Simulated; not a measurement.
Method: B3LYP-D3(BJ)/def2-TZVP. In this run the bonds changed from the drawn structure [BH2][Ge][Cl]. No frequencies were computed at this level; a stability line speaks of the orbitals, not of the geometry.

Input:
```yaml
crystal:
  periodic: [false, false, false]
  atoms:
    - { symbol: B, position_ang: [-0.785572, 0.011126, -0.189482] }
    - { symbol: Ge, position_ang: [0.959185, -0.141826, 0.837071] }
    - { symbol: Cl, position_ang: [2.663822, 0.077664, -0.448769] }
    - { symbol: H, position_ang: [-1.380458, 1.02671, -0.000659] }
    - { symbol: H, position_ang: [-1.456976, -0.973674, -0.198162] }
basis:
  gaussian: { orbitals: def2-tzvp }
hamiltonian:
  xc: b3lyp
  dispersion: d3bj
relax:
  max_steps: 150
```

Output:

```
Functional definition: B3LYP
909 factors; their error is unknown
mean field evaluation 1: about -69745.7749 eV, gradient 4.1e1 eV
mean field evaluation 2: about -69731.4456 eV, gradient 7.4e1 eV
mean field evaluation 4: about -69751.1286 eV, gradient 4.8e0 eV
mean field evaluation 8: about -69751.1786 eV, gradient 1.3e-1 eV
mean field evaluation 16: about -69751.4193 eV, gradient 2.5e-4 eV
mean field -69751.41934813 eV, -2563.3173818335 hartree, gradient 6.9e-5 eV, S^2 0.000000; 0 other end points of the search recorded, 0 dependent functions left out
reference -69751.41959085 eV, -2563.3173907536 hartree; 28, 28 occupied and 100, 100 virtual orbitals, 909 factors
relax step   1: F+E_penalty+E_count = -69751.61813806 eV  Δ(F+E_penalty+E_count) = +0.000e0 eV  max|allowed force component| = 7.037e-1 eV/Å  Δτ_max = 0.0000 Å  (29 SCF iters, accepted)
these checks for a lower state are left out or cut short: starts, cluster_reference, orbital_swaps, neighbouring_geometries, increment
909 factors; their error is unknown
mean field -69751.46524029 eV, -2563.3190683393 hartree, gradient 2.0e-5 eV, S^2 0.000000; 0 other end points of the search recorded, 0 dependent functions left out
reference -69751.46548312 eV, -2563.3190772632 hartree; 28, 28 occupied and 100, 100 virtual orbitals, 909 factors
relax step   2: F+E_penalty+E_count = -69751.66025198 eV  Δ(F+E_penalty+E_count) = -4.211e-2 eV  max|allowed force component| = 1.208e0 eV/Å  Δτ_max = 0.1808 Å  (37 SCF iters, accepted)
these checks for a lower state are left out or cut short: starts, cluster_reference, orbital_swaps, neighbouring_geometries, increment
909 factors; their error is unknown
mean field evaluation 32: about -69751.5937 eV, gradient 6.5e-6 eV
mean field -69751.59366011 eV, -2563.3237876807 hartree, gradient 1.1e-5 eV, S^2 0.000000; 0 other end points of the search recorded, 0 dependent functions left out
reference -69751.59390255 eV, -2563.3237965901 hartree; 28, 28 occupied and 100, 100 virtual orbitals, 909 factors
relax step   3: F+E_penalty+E_count = -69751.79261118 eV  Δ(F+E_penalty+E_count) = -1.324e-1 eV  max|allowed force component| = 5.527e-1 eV/Å  Δτ_max = 0.1392 Å  (32 SCF iters, accepted)
these checks for a lower state are left out or cut short: starts, cluster_reference, orbital_swaps, neighbouring_geometries, increment
909 factors; their error is unknown
mean field -69751.66621079 eV, -2563.3264538692 hartree, gradient 1.9e-5 eV, S^2 0.000000; 0 other end points of the search recorded, 0 dependent functions left out
reference -69751.66645209 eV, -2563.3264627366 hartree; 28, 28 occupied and 100, 100 virtual orbitals, 909 factors
relax step   4: F+E_penalty+E_count = -69751.86953896 eV  Δ(F+E_penalty+E_count) = -7.693e-2 eV  max|allowed force component| = 3.244e-1 eV/Å  Δτ_max = 0.1957 Å  (36 SCF iters, accepted)
these checks for a lower state are left out or cut short: starts, cluster_reference, orbital_swaps, neighbouring_geometries, increment
909 factors; their error is unknown
mean field -69751.71200272 eV, -2563.3281366914 hartree, gradient 1.6e-5 eV, S^2 0.000000; 0 other end points of the search recorded, 0 dependent functions left out
reference -69751.71224089 eV, -2563.3281454441 hartree; 28, 28 occupied and 100, 100 virtual orbitals, 909 factors
relax step   5: F+E_penalty+E_count = -69751.92059098 eV  Δ(F+E_penalty+E_count) = -5.105e-2 eV  max|allowed force component| = 3.420e-1 eV/Å  Δτ_max = 0.1964 Å  (36 SCF iters, accepted)
these checks for a lower state are left out or cut short: starts, cluster_reference, orbital_swaps, neighbouring_geometries, increment
909 factors; their error is unknown
mean field -69751.75482438 eV, -2563.3297103585 hartree, gradient 1.6e-5 eV, S^2 0.000000; 0 other end points of the search recorded, 0 dependent functions left out
reference -69751.75506028 eV, -2563.3297190276 hartree; 28, 28 occupied and 100, 100 virtual orbitals, 909 factors
relax step   6: F+E_penalty+E_count = -69751.96990835 eV  Δ(F+E_penalty+E_count) = -4.932e-2 eV  max|allowed force component| = 2.686e-1 eV/Å  Δτ_max = 0.1956 Å  (31 SCF iters, accepted)
these checks for a lower state are left out or cut short: starts, cluster_reference, orbital_swaps, neighbouring_geometries, increment
909 factors; their error is unknown
mean field -69751.79666665 eV, -2563.3312480336 hartree, gradient 8.3e-6 eV, S^2 0.000000; 0 other end points of the search recorded, 0 dependent functions left out
reference -69751.79689968 eV, -2563.3312565971 hartree; 28, 28 occupied and 100, 100 virtual orbitals, 909 factors
relax step   7: F+E_penalty+E_count = -69752.01781684 eV  Δ(F+E_penalty+E_count) = -4.791e-2 eV  max|allowed force component| = 2.143e-1 eV/Å  Δτ_max = 0.1949 Å  (31 SCF iters, accepted)
these checks for a lower state are left out or cut short: starts, cluster_reference, orbital_swaps, neighbouring_geometries, increment
909 factors; their error is unknown
mean field evaluation 64: about -69751.4321 eV, gradient 6.5e0 eV
mean field -69751.81094549 eV, -2563.3317727713 hartree, gradient 1.9e-5 eV, S^2 0.000000; 0 other end points of the search recorded, 0 dependent functions left out
reference -69751.81117368 eV, -2563.3317811570 hartree; 28, 28 occupied and 100, 100 virtual orbitals, 909 factors
relax step   8: F+E_penalty+E_count = -69752.03772104 eV  Δ(F+E_penalty+E_count) = -1.990e-2 eV  max|allowed force component| = 7.264e-1 eV/Å  Δτ_max = 0.1950 Å  (31 SCF iters, accepted)
these checks for a lower state are left out or cut short: starts, cluster_reference, orbital_swaps, neighbouring_geometries, increment
909 factors; their error is unknown
mean field -69751.84112574 eV, -2563.3328818748 hartree, gradient 4.7e-6 eV, S^2 0.000000; 0 other end points of the search recorded, 0 dependent functions left out
reference -69751.84135251 eV, -2563.3328902087 hartree; 28, 28 occupied and 100, 100 virtual orbitals, 909 factors
relax step   9: F+E_penalty+E_count = -69752.06814845 eV  Δ(F+E_penalty+E_count) = -3.043e-2 eV  max|allowed force component| = 1.049e-1 eV/Å  Δτ_max = 0.0952 Å  (31 SCF iters, accepted)
these checks for a lower state are left out or cut short: starts, cluster_reference, orbital_swaps, neighbouring_geometries, increment
909 factors; their error is unknown
mean field -69751.84173672 eV, -2563.3329043279 hartree, gradient 1.9e-5 eV, S^2 0.000000; 0 other end points of the search recorded, 0 dependent functions left out
reference -69751.84196450 eV, -2563.3329126988 hartree; 28, 28 occupied and 100, 100 virtual orbitals, 909 factors
relax step  10: F+E_penalty+E_count = -69752.06855955 eV  Δ(F+E_penalty+E_count) = -4.111e-4 eV  max|allowed force component| = 8.286e-2 eV/Å  Δτ_max = 0.0400 Å  (31 SCF iters, accepted)
these checks for a lower state are left out or cut short: starts, cluster_reference, orbital_swaps, neighbouring_geometries, increment
909 factors; their error is unknown
mean field -69751.84308862 eV, -2563.3329540096 hartree, gradient 1.8e-5 eV, S^2 0.000000; 0 other end points of the search recorded, 0 dependent functions left out
reference -69751.84331594 eV, -2563.3329623633 hartree; 28, 28 occupied and 100, 100 virtual orbitals, 909 factors
relax step  11: F+E_penalty+E_count = -69752.07010363 eV  Δ(F+E_penalty+E_count) = -1.544e-3 eV  max|allowed force component| = 1.794e-2 eV/Å  Δτ_max = 0.0209 Å  (32 SCF iters, accepted)
these checks for a lower state are left out or cut short: starts, cluster_reference, orbital_swaps, neighbouring_geometries, increment
909 factors; their error is unknown
mean field evaluation 96: about -69751.8431 eV, gradient 8.8e-6 eV
mean field -69751.84313764 eV, -2563.3329558110 hartree, gradient 8.8e-6 eV, S^2 0.000000; 0 other end points of the search recorded, 0 dependent functions left out
reference -69751.84336496 eV, -2563.3329641646 hartree; 28, 28 occupied and 100, 100 virtual orbitals, 909 factors
relax step  12: F+E_penalty+E_count = -69752.07013623 eV  Δ(F+E_penalty+E_count) = -3.260e-5 eV  max|allowed force component| = 4.766e-3 eV/Å  Δτ_max = 0.0020 Å  (25 SCF iters, accepted)
909 factors; their error is unknown
mean field -69751.84313764 eV, -2563.3329558110 hartree, gradient 9.3e-6 eV, S^2 0.000000; 1 other end points of the search recorded, 0 dependent functions left out
reference -69751.84336496 eV, -2563.3329641646 hartree; 28, 28 occupied and 100, 100 virtual orbitals, 909 factors
Total energy: -69752.07036354 eV, -2563.3413062087 hartree
Atom 0 at    -0.519867     0.002905     0.012157 Å, force    -0.004430     0.001986    -0.001169 eV/Å
Atom 1 at     0.940069    -0.196238     1.447313 Å, force     0.000784    -0.000319     0.004766 eV/Å
Atom 2 at     1.546720     0.086082    -0.763642 Å, force     0.001071     0.000169    -0.003629 eV/Å
Atom 3 at    -0.974695     1.080234    -0.214725 Å, force     0.001634     0.001322     0.000950 eV/Å
Atom 4 at    -0.992226    -0.972983    -0.481105 Å, force     0.000941    -0.003158    -0.000918 eV/Å
Dipole moment:     0.025076    -0.054068     0.414194 e Å
```

Cost: around 30 core-seconds (rough).
